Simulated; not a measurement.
Trial structure: [GeH5Si]+ (intended: bonds 3 Ge–H, 1 Ge–Si, 2 H–Si), torsions set: H3-Si1-Ge2-H5 = 120 deg.

```xyz
7

Si     1.3037    -0.1370     0.0047
Ge    -1.0672     0.1074    -0.0070
H      2.2650     0.9729    -0.0210
H      2.0595    -1.3940     0.0444
H     -1.5944    -0.5822    -1.2206
H     -1.5814    -0.5324     1.2409
H     -1.3851     1.5653    -0.0413
```
Charge +1, spin multiplicity 1.

The numbers are results of PBE-D3(BJ)/def2-TZVP, restricted, not measurements.

After 6 energy evaluations the energy has fallen by 11.82 kJ/mol and the intended bonds are there. The end point (Cs): probably a shallow saddle point (58i cm⁻¹; another run reaches a lower structure with the same bonds). The set torsions now read 122°. The lowest imaginary mode moves mainly H3, H4, H5, H6. The symmetry of the start probably held the run here.
Pushed off the saddle, the structure relaxes by a further 0.17 kJ/mol and now the bonds are those of the previous point (now against before: another conformation, H–Ge–Si–H torsions 29/30/87/89/154/156° against 0/58/122/180°). The end point (Cs): minimum. The set torsions now read 89°.

Final geometry:
```xyz
7

Si     1.2801    -0.1188     0.0158
Ge    -1.1115     0.1317     0.0199
H      2.2297     0.9201    -0.4798
H      1.9880    -1.3685     0.4206
H     -1.3870    -0.4266    -1.3967
H     -1.6229    -0.7772     1.1445
H     -1.3761     1.6366     0.1487
```

Bonds are judged by distance (1.2 times the sum of covalent radii, 1.32 for bridging hydrogen, 1.5 where pieces are held stiffly; atoms across a flat four-ring of two O, N, S or halogen bridges, and doubly bridged s-block atoms, are not joined).
